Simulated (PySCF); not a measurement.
Screening by computed properties: pick the candidate that meets the target.

Each SMILES stands for a single optimised conformer of the isolated species, non-relativistic unless stated; the electronic structure was computed with PySCF and density fitting.

The conformers computed, where there is a choice (atom-mapped SMILES and torsion angles):
- `[CH3:1][N:2]([CH3:3])[P:4]([CH3:5])[CH3:6]`: C1–N2–P4–C5 -68°
- `[O:1]=[C:2]([F:3])[c:4]1[cH:5][cH:6][cH:7][c:8]([F:9])[cH:10]1`: O1–C2–C4–C5 0°
- `[CH3:1][PH:2][CH2:3][N:4]([CH3:5])[CH3:6]`: C1–P2–C3–N4 -164°, P2–C3–N4–C5 167°
- `[CH3:1][CH2:2][C@@H:3]([F:4])[C:5](=[O:6])[F:7]`: C1–C2–C3–F4 -63°, C2–C3–C5–O6 -114°
- `[NH2:1][C:2](=[O:3])/[CH:4]=[CH:5]/[C:6]([F:7])=[C:8]([F:9])[F:10]`: N1–C2–C4–C5 180°, C4–C5–C6–F7 0°, H–N1–C2–O3 0°, H–N1–C2–O3 180°

The conformers of `N[SiH2][C@@H]1C=CC[C@H]1F` aren't listed.

**Question.** Wanted: smallest rotational constant between 1 GHz and 1.5 GHz (GFN2-xTB) and electronic spatial extent ⟨r²⟩ about the centre of nuclear charge below 1400 bohr² (CAM-B3LYP/def2-SVPD), at GFN2-xTB geometries. Which candidate meets both?
A. `O=C(F)C1=CC=CC(F)=C1`
B. `C=C1C=CC(=O)C(F)=C1F`
C. `P(C)(N(C)C)C`
D. `CPCN(C)C`

**Answer.** D. Computed values:
| species | smallest rotational constant | electronic spatial extent ⟨r²⟩ about the centre of nuclear charge |
| --- | --- | --- |
| O=C(F)C1=CC=CC(F)=C1 | 0.689 GHz | 1467 bohr² |
| C=C1C=CC(=O)C(F)=C1F | 0.809 GHz | 1300 bohr² |
| CPCN(C)C | 1.258 GHz | 1009 bohr² |
| P(C)(N(C)C)C | 1.706 GHz | 819 bohr² |

**Question.** Wanted: lowest singlet excitation between 4.5 eV and 5.4 eV (TDDFT PBE0/def2-SVPD) and HOMO–LUMO gap above 5 eV (PBE0/def2-SVPD), at GFN2-xTB geometries. Which candidate meets both?
A. `O=c1ccc(F)cc(F)c1`
B. `F[C@H](CC)C(F)=O`
C. `NC(=O)/C=C/C(F)=C(F)F`
D. `C#CC1=C[SiH2]C=C[SiH2]1`

**Answer.** D. Computed values:
```csv
species,lowest singlet excitation,HOMO–LUMO gap
O=c1ccc(F)cc(F)c1,3.48 eV,4.52 eV
NC(=O)/C=C/C(F)=C(F)F,4.22 eV,5.25 eV
C#CC1=C[SiH2]C=C[SiH2]1,4.75 eV,5.76 eV
F[C@H](CC)C(F)=O,6.04 eV,8.38 eV
```

**Question.** Wanted: HOMO energy below -7.3 eV (PBE0/def2-SVPD) and lowest triplet excitation (Tamm–Dancoff) above 4 eV (TDA PBE0/def2-SVPD), at GFN2-xTB geometries. Which candidate meets both?
A. `C#CC1=C[SiH2]C=C[SiH2]1`
B. `CC[C@@H](F)C(=O)F`
C. `O=C1C=CC(F)=CC(F)=C1`
D. `C1C[C@H]([C@H]([SiH2]N)C=1)F`

**Answer.** B. Computed values:
```csv
species,HOMO energy,lowest triplet excitation (Tamm–Dancoff)
CC[C@@H](F)C(=O)F,-9.33 eV,5.41 eV
O=C1C=CC(F)=CC(F)=C1,-7.38 eV,2.38 eV
C#CC1=C[SiH2]C=C[SiH2]1,-7.27 eV,3.19 eV
C1C[C@H]([C@H]([SiH2]N)C=1)F,-6.88 eV,4.24 eV
```

Wall-clock times: TDDFT PBE0/def2-SVPD (5 runs, 13 to 18 atoms), 38 s to 2.1 min each; TDDFT CAM-B3LYP/def2-SVPD (4 runs, 14 to 18 atoms), 55 s to 2.8 min each. They ran on one thread of various Arm Neoverse and Intel Xeon processors (where recorded). The times give a sense of scale, and aren't a controlled comparison. Some hosts were shared with other jobs, which can slow a run.
